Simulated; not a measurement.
Lr80+, configuration [Ar] 3d5.

Calculated with a radial shooting solver on a logarithmic mesh with Libxc functionals: Dirac Kohn-Sham, exchange-only PBE, spin-unpolarised, spherical densities, finite nucleus; open shells fill j = l - 1/2 first; Fermi nuclear charge, rms radius 5.95 fm (estimated from 0.836 A^(1/3) + 0.57 fm).

Energy parts (hartree):
| part | energy |
|---|---|
| total | -30218.9169 |
| kinetic | 41717.2477 |
| electron-nucleus | -74868.0761 |
| Hartree | 3266.9084 |
| exchange | -334.9969 |

Orbitals (lengths in bohr, moments of r in powers of bohr; r(max) is where P^2 peaks):
| orbital | occ. | eigenvalue (hartree) | <r^4> | r(max) |
|---|---|---|---|---|
| 1s1/2 | 2 | -5879.566 | 1.046e-07 | 0.006495 |
| 2s1/2 | 2 | -1341.636 | 0.00001302 | 0.04037 |
| 2p1/2 | 2 | -1310.583 | 7.090e-06 | 0.02764 |
| 2p3/2 | 4 | -1057.138 | 0.00001656 | 0.03805 |
| 3s1/2 | 2 | -507.4644 | 0.0004043 | 0.1128 |
| 3p1/2 | 2 | -494.4189 | 0.0003273 | 0.1032 |
| 3p3/2 | 4 | -428.8324 | 0.0005762 | 0.1222 |
| 3d3/2 | 4 | -410.6565 | 0.0003338 | 0.09223 |
| 3d5/2 | 1 | -397.8016 | 0.0003885 | 0.09705 |

The highest occupied level is 3d5/2 at -10824.7 eV. The electron density at the nucleus is 1.557e+07 e/bohr^3.

Cost: the run behind this needed 0.06 s of wall time on one thread (processor not recorded).
